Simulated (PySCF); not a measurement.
Identify the unknown among the candidates.

All candidates are C5H10SSi.

| technique | computed result |
| --- | --- |
| NMR, other nuclei | isotropic shieldings of nuclei other than C and H, by class: 380 (1 Si), 605 (1 S) ppm [GIAO PBE0/pcSseg-1] |
| UV, strongest line | among the 8 lowest singlet transitions: S4 at 6.42 eV (193 nm, f = 0.307) [TDDFT wB97X-D/def2-SVPD] |
| 1H NMR | chemical shifts (computed TMS as zero) by class: 5.99 (1 H), 5.84 (1 H), 5.76 (1 H), 5.72 (1 H), 5.45 (1 H), 4.80 (3 H), 3.22 (2 H) ppm [GIAO PBE0/pcSseg-1] |
| Rotational structure | rotational constants A, B, C: 1.983, 1.553, 1.075 GHz [GFN2-xTB] |
| Dipole | 1.69 D [wB97X-D/def2-SVPD] |
| Triplet | lowest triplet excitation (Tamm–Dancoff): 4.26 eV [TDA wB97X-D/def2-SVPD] |
| Polarisability | 105.9 au [wB97X-D/def2-SVPD] |
| 13C NMR | chemical shifts (computed TMS as zero) by class: 157.6 (1 C), 146.5 (1 C), 129.9 (1 C), 128.6 (1 C), 53.6 (1 C) ppm [GIAO PBE0/pcSseg-1] |

Electronic properties: PySCF, gas phase, density fitting. Levels stand in brackets. One conformer (not necessarily the lowest) at the GFN2-xTB geometry, without solvent, vibrations or thermal averaging. NMR classes are plain means over equivalent atoms (diastereotopic ones count apart unless rotation or inversion swaps them), as if these changed places fast.

Question: Which candidate is it?
A. `CCC(=C=S)[SiH2]C`
B. `C=CCC(=C)S[SiH3]`
C. `C=C[Si]1(SC)CC1`
D. `CC(=S)C1C[SiH2]C1`

Answer: B. It is `C=CCC(=C)S[SiH3]`. Numbering: `[CH2:1]=[CH:2][CH2:3][C:4](=[CH2:5])[S:6][SiH3:7]`. Its formula, C5H10SSi, gives 2 degrees of unsaturation: 0 rings and 2 π bonds in the structure found. 5 carbons fall into 5 classes; from least to most shielded: fully substituted alkene carbon [C4] (157.6 ppm), alkene CH carbon [C2] (146.5 ppm), terminal =CH2 carbon [C5] (129.9 ppm), terminal =CH2 carbon [C1] (128.6 ppm), allylic carbon [C3] (53.6 ppm). Hydrogen classes from least to most shielded: 1 H on an alkene CH carbon, C2 (5.99 ppm), 1 H on a terminal =CH2 carbon, C5 (5.84 ppm), 1 H on a terminal =CH2 carbon, C5 (5.76 ppm), 1 H on a terminal =CH2 carbon, C1 (5.72 ppm), 1 H on a terminal =CH2 carbon, C1 (5.45 ppm), 3 H on an SiH3 silicon, Si7 (4.80 ppm, a mean of values up to 0.6 ppm apart in this geometry), 2 H on an allylic carbon, C3 (3.22 ppm). The other shieldings belong to: 380 ppm, SiH3 silicon [Si7]; 605 ppm, sulfur bonded to C and Si [S6]. The optimised geometry has point group C1 and is an asymmetric top.

The others, at the same levels:
- `CCC(=C=S)[SiH2]C` fails: its computed 13C shifts are 245.4 (1 C), 62.4 (1 C), 23.8 (1 C), 17.0 (1 C), -8.2 (1 C) ppm, 1H shifts are 4.55 (2 H), 1.96 (2 H), 1.39 (3 H), 0.31 (3 H) ppm and rotational constant A is 1.750 GHz (against 1.983 GHz).
- `CC(=S)C1C[SiH2]C1` fails: it has 4 carbon classes against 5; its computed 13C shifts are 278.6 (1 C), 51.1 (1 C), 42.1 (1 C), 19.7 (2 C) ppm, 1H shifts are 4.69 (1 H), 4.56 (1 H), 3.93 (1 H), 3.07 (3 H), 2.33 (2 H), 1.61 (2 H) ppm and rotational constant A is 3.307 GHz (against 1.983 GHz).
- `C=C[Si]1(SC)CC1` fails: it has 4 carbon classes against 5; its computed 13C shifts are 147.8 (1 C), 138.4 (1 C), 11.3 (1 C), -0.2 (2 C) ppm, 1H shifts are 6.75 (1 H), 6.40 (1 H), 6.04 (1 H), 1.88 (3 H), 1.02 (2 H), 0.77 (2 H) ppm and rotational constant A is 2.085 GHz (against 1.983 GHz).

Each candidate is one conformer, not necessarily the lowest. Dipoles, sizes and rotational constants follow the conformer. The torsions of the flexible species, by atom-mapped SMILES:
- `[CH2:1]=[CH:2][CH2:3][C:4](=[CH2:5])[S:6][SiH3:7]`: C1–C2–C3–C4 113°, C2–C3–C4–C5 95°, C3–C4–S6–Si7 90°
- `[CH3:1][CH2:2][C:3](=[C:4]=[S:5])[SiH2:6][CH3:7]`: C1–C2–C3–C4 -4°, C2–C3–Si6–C7 179°
- `[CH3:1][C:2](=[S:3])[CH:4]1[CH2:5][SiH2:6][CH2:7]1`: C1–C2–C4–C5 -164°
- `[CH2:1]=[CH:2][Si:3]1([S:4][CH3:5])[CH2:6][CH2:7]1`: C1–C2–Si3–S4 -1°, C2–Si3–S4–C5 168°

Wall times with 17 atoms in the input: PBE0/pcSseg-1 NMR shielding (4 runs), 33 to 93 s each; TDDFT PBE0/def2-SVPD (2 runs), 68 to 93 s each; TDDFT wB97X-D/def2-SVPD (2 runs), 73 s to 1.9 min each. They ran on one thread of various Arm Neoverse and Intel Xeon processors. Each time covers all that its run computed. The hosts were shared with other jobs.
